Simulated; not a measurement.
Species: B11H14N11 (charge 0, multiplicity 1).

Level of theory: PBE0-D3(BJ)/def2-SVP run with an electronic-structure code. No frequencies were computed at this level.

Input:
```yaml
crystal:
  periodic: [false, false, false]
  atoms:
    - { symbol: B, position_ang: [-3.73376, 0.72749, -0.000515] }
    - { symbol: N, position_ang: [-4.975064, 1.438346, -0.003074] }
    - { symbol: B, position_ang: [-6.223112, 0.781729, -0.004284] }
    - { symbol: N, position_ang: [-6.194422, -0.637571, -0.002149] }
    - { symbol: B, position_ang: [-5.001437, -1.399243, 0.000485] }
    - { symbol: N, position_ang: [-3.740998, -0.71585, 0.000748] }
    - { symbol: B, position_ang: [-1.244498, 0.715879, 0.00158] }
    - { symbol: N, position_ang: [-2.486262, 1.41125, 0.000719] }
    - { symbol: B, position_ang: [-2.498122, -1.427005, 0.001452] }
    - { symbol: N, position_ang: [-1.247607, -0.729365, 0.001157] }
    - { symbol: B, position_ang: [1.244516, 0.715762, 0.001965] }
    - { symbol: N, position_ang: [0.000037, 1.405694, 0.002706] }
    - { symbol: B, position_ang: [-0.000063, -1.433174, -0.000011] }
    - { symbol: N, position_ang: [1.247568, -0.729444, -0.000387] }
    - { symbol: B, position_ang: [3.733769, 0.727344, 0.002099] }
    - { symbol: N, position_ang: [2.486299, 1.411111, 0.003387] }
    - { symbol: B, position_ang: [2.498066, -1.427117, -0.002942] }
    - { symbol: N, position_ang: [3.741029, -0.716027, -0.001559] }
    - { symbol: B, position_ang: [6.223155, 0.781513, 0.002799] }
    - { symbol: N, position_ang: [4.975041, 1.43816, 0.004331] }
    - { symbol: B, position_ang: [5.001461, -1.399499, -0.003344] }
    - { symbol: N, position_ang: [6.194458, -0.637819, -0.00123] }
    - { symbol: H, position_ang: [-4.948684, 2.446765, -0.004279] }
    - { symbol: H, position_ang: [-7.234812, 1.379073, -0.006887] }
    - { symbol: H, position_ang: [-7.073005, -1.13261, -0.002709] }
    - { symbol: H, position_ang: [-5.052496, -2.571046, 0.002106] }
    - { symbol: H, position_ang: [-2.481465, 2.420403, 0.000513] }
    - { symbol: H, position_ang: [-2.506989, -2.598434, 0.002765] }
    - { symbol: H, position_ang: [0.000158, 2.414765, 0.003659] }
    - { symbol: H, position_ang: [-0.000136, -2.604192, -0.001475] }
    - { symbol: H, position_ang: [2.48153, 2.420247, 0.005466] }
    - { symbol: H, position_ang: [2.506911, -2.598628, -0.005463] }
    - { symbol: H, position_ang: [7.234853, 1.378911, 0.005004] }
    - { symbol: H, position_ang: [4.948704, 2.446531, 0.007123] }
    - { symbol: H, position_ang: [5.052578, -2.571309, -0.007117] }
    - { symbol: H, position_ang: [7.072999, -1.13274, -0.002541] }
basis:
  gaussian: { orbitals: def2-svp }
hamiltonian:
  xc: pbe0
  dispersion: d3bj
relax:
  max_steps: 150
```

Output:

```
Functional definition: PBE0
4374 factors; integrals over basis functions are off by at most 4.6e-4 eV
mean field evaluation 1: about -24006.2111 eV, gradient 1.3e2 eV
mean field evaluation 2: about -23985.7063 eV, gradient 1.6e2 eV
mean field evaluation 4: about -24039.2498 eV, gradient 5.3e0 eV
mean field evaluation 8: about -24039.6302 eV, gradient 2.2e-1 eV
mean field evaluation 16: about -24039.6303 eV, gradient 5.9e-5 eV
mean field -24039.63034514 eV, -883.4401205373 hartree, gradient 5.9e-5 eV, S^2 0.000000; 0 other end points of the search recorded, 0 dependent functions left out
reference -24039.63040241 eV, -883.4401226417 hartree; 73, 73 occupied and 305, 305 virtual orbitals, 4374 factors
relax step   1: F+E_penalty+E_count = -24040.74044922 eV  Δ(F+E_penalty+E_count) = +0.000e0 eV  max|allowed force component| = 9.377e-1 eV/Å  Δτ_max = 0.0000 Å  (28 SCF iters, accepted)
these checks for a lower state are left out or cut short: starts, cluster_reference, orbital_swaps, neighbouring_geometries, increment
4374 factors; integrals over basis functions are off by at most 4.7e-4 eV
mean field -24039.78710169 eV, -883.4458812342 hartree, gradient 1.4e-5 eV, S^2 0.000000; 0 other end points of the search recorded, 0 dependent functions left out
reference -24039.78715917 eV, -883.4458833464 hartree; 73, 73 occupied and 305, 305 virtual orbitals, 4374 factors
relax step   2: F+E_penalty+E_count = -24040.89074892 eV  Δ(F+E_penalty+E_count) = -1.503e-1 eV  max|allowed force component| = 2.414e-1 eV/Å  Δτ_max = 0.0559 Å  (30 SCF iters, accepted)
these checks for a lower state are left out or cut short: starts, cluster_reference, orbital_swaps, neighbouring_geometries, increment
4374 factors; integrals over basis functions are off by at most 4.8e-4 eV
mean field evaluation 32: about -24039.8075 eV, gradient 1.3e-5 eV
mean field -24039.80750690 eV, -883.4466311117 hartree, gradient 1.3e-5 eV, S^2 0.000000; 0 other end points of the search recorded, 0 dependent functions left out
reference -24039.80756442 eV, -883.4466332255 hartree; 73, 73 occupied and 305, 305 virtual orbitals, 4374 factors
relax step   3: F+E_penalty+E_count = -24040.90842049 eV  Δ(F+E_penalty+E_count) = -1.767e-2 eV  max|allowed force component| = 4.932e-2 eV/Å  Δτ_max = 0.0551 Å  (32 SCF iters, accepted)
these checks for a lower state are left out or cut short: starts, cluster_reference, orbital_swaps, neighbouring_geometries, increment
4374 factors; integrals over basis functions are off by at most 4.8e-4 eV
mean field -24039.80866273 eV, -883.4466735877 hartree, gradient 1.9e-5 eV, S^2 0.000000; 0 other end points of the search recorded, 0 dependent functions left out
reference -24039.80872024 eV, -883.4466757014 hartree; 73, 73 occupied and 305, 305 virtual orbitals, 4374 factors
relax step   4: F+E_penalty+E_count = -24040.90937785 eV  Δ(F+E_penalty+E_count) = -9.574e-4 eV  max|allowed force component| = 1.511e-2 eV/Å  Δτ_max = 0.0088 Å  (24 SCF iters, accepted)
these checks for a lower state are left out or cut short: starts, cluster_reference, orbital_swaps, neighbouring_geometries, increment
4374 factors; integrals over basis functions are off by at most 4.8e-4 eV
mean field -24039.80869430 eV, -883.4466747480 hartree, gradient 9.3e-6 eV, S^2 0.000000; 0 other end points of the search recorded, 0 dependent functions left out
reference -24039.80875182 eV, -883.4466768617 hartree; 73, 73 occupied and 305, 305 virtual orbitals, 4374 factors
relax step   5: F+E_penalty+E_count = -24040.90941539 eV  Δ(F+E_penalty+E_count) = -3.755e-5 eV  max|allowed force component| = 1.324e-3 eV/Å  Δτ_max = 0.0025 Å  (25 SCF iters, accepted)
4374 factors; integrals over basis functions are off by at most 4.8e-4 eV
mean field -24039.80869430 eV, -883.4466747480 hartree, gradient 9.3e-6 eV, S^2 0.000000; 1 other end points of the search recorded, 0 dependent functions left out
reference -24039.80875182 eV, -883.4466768617 hartree; 73, 73 occupied and 305, 305 virtual orbitals, 4374 factors
Total energy: -24040.90947291 eV, -883.4871276158 hartree
Atom 0 at    -3.762399     0.756004    -0.000438 Å, force    -0.000376     0.000246    -0.000108 eV/Å
Atom 1 at    -5.028382     1.432747    -0.001213 Å, force     0.000685    -0.000570    -0.000466 eV/Å
Atom 2 at    -6.267372     0.734848    -0.002213 Å, force    -0.001317     0.000011     0.000435 eV/Å
Atom 3 at    -6.218704    -0.692265    -0.002161 Å, force     0.001093    -0.001123    -0.000550 eV/Å
Atom 4 at    -4.996848    -1.423007    -0.001588 Å, force     0.000637     0.001232     0.000057 eV/Å
Atom 5 at    -3.750172    -0.697997    -0.000771 Å, force    -0.000555    -0.000977     0.000300 eV/Å
Atom 6 at    -1.254320     0.772175     0.000939 Å, force     0.000484     0.001118    -0.000077 eV/Å
Atom 7 at    -2.512475     1.451941     0.000598 Å, force    -0.001251    -0.000230     0.000050 eV/Å
Atom 8 at    -2.495852    -1.403752    -0.000519 Å, force     0.000669     0.000324    -0.000442 eV/Å
Atom 9 at    -1.250264    -0.682693     0.000039 Å, force    -0.000432    -0.000934     0.000050 eV/Å
Atom 10 at     1.254359     0.772129     0.001718 Å, force    -0.000485     0.001129    -0.000012 eV/Å
Atom 11 at     0.000031     1.459855     0.002070 Å, force     0.000002    -0.000390    -0.000150 eV/Å
Atom 12 at    -0.000020    -1.396481    -0.000520 Å, force     0.000002     0.000503     0.000245 eV/Å
Atom 13 at     1.250251    -0.682738     0.000101 Å, force     0.000427    -0.000939     0.000222 eV/Å
Atom 14 at     3.762437     0.755867     0.002036 Å, force     0.000387     0.000257    -0.000262 eV/Å
Atom 15 at     2.512538     1.451850     0.002849 Å, force     0.001245    -0.000232     0.000333 eV/Å
Atom 16 at     2.495812    -1.403841    -0.000863 Å, force    -0.000669     0.000317    -0.000660 eV/Å
Atom 17 at     3.750158    -0.698132    -0.000197 Å, force     0.000555    -0.000981     0.000432 eV/Å
Atom 18 at     6.267409     0.734620     0.001885 Å, force     0.001324     0.000004     0.000700 eV/Å
Atom 19 at     5.028445     1.432564     0.003223 Å, force    -0.000688    -0.000571    -0.000232 eV/Å
Atom 20 at     4.996807    -1.423186    -0.001507 Å, force    -0.000645     0.001232     0.000003 eV/Å
Atom 21 at     6.218690    -0.692489    -0.000434 Å, force    -0.001091    -0.001116    -0.000232 eV/Å
Atom 22 at    -5.052728     2.443995    -0.001395 Å, force     0.000050     0.000155     0.000370 eV/Å
Atom 23 at    -7.320763     1.329727    -0.003026 Å, force    -0.000023     0.000159    -0.000053 eV/Å
Atom 24 at    -7.087542    -1.209454    -0.002926 Å, force    -0.000349     0.000261     0.000238 eV/Å
Atom 25 at    -5.006113    -2.631020    -0.001820 Å, force     0.000029    -0.000037    -0.000004 eV/Å
Atom 26 at    -2.520877     2.463945     0.000944 Å, force     0.000439     0.000112     0.000104 eV/Å
Atom 27 at    -2.488875    -2.610320    -0.000873 Å, force     0.000137     0.000074    -0.000045 eV/Å
Atom 28 at     0.000049     2.471869     0.002906 Å, force     0.000002     0.000121     0.000015 eV/Å
Atom 29 at    -0.000041    -2.602666    -0.001538 Å, force    -0.000001     0.000119    -0.000004 eV/Å
Atom 30 at     2.520976     2.463852     0.004299 Å, force    -0.000437     0.000111    -0.000149 eV/Å
Atom 31 at     2.488792    -2.610408    -0.002365 Å, force    -0.000137     0.000077     0.000109 eV/Å
Atom 32 at     7.320823     1.329460     0.002775 Å, force     0.000020     0.000161    -0.000050 eV/Å
Atom 33 at     5.052829     2.443809     0.004981 Å, force    -0.000055     0.000154    -0.000252 eV/Å
Atom 34 at     5.006029    -2.631198    -0.003557 Å, force    -0.000028    -0.000039     0.000233 eV/Å
Atom 35 at     7.087510    -1.209709    -0.001339 Å, force     0.000350     0.000261    -0.000147 eV/Å
Dipole moment:     0.000021     1.211708     0.000864 e Å
```

Cost: about 14 core-minutes (a rough figure).
